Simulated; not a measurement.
Question: Po57+, 27 electrons, occupied as [Ar] 3d9. Method: scalar-relativistic Kohn-Sham, PBE, spin-unpolarised, spherical densities, point nucleus; computed with a radial shooting solver on a logarithmic mesh with Libxc functionals. Some entries of the table are withheld. Estimate them.

orbital,occ.,eigenvalue (hartree),<r> (bohr),<1/r> (bohr^-1)
1s,2,-3556.998,0.01552,105.4
2s,2,-744.5168,0.06517,24.84
2p,6,-653.7196,(1),21.60
3s,2,-267.8607,0.1646,9.439
3p,6,-241.7189,0.1656,8.519
3d,9,-217.5446,0.1489,(2)

Answer: 
(1) 2p <r> (bohr): 0.05945
(2) 3d <1/r> (bohr^-1): 7.980

Timing: the run behind this took 0.08 s on one thread (processor not recorded).
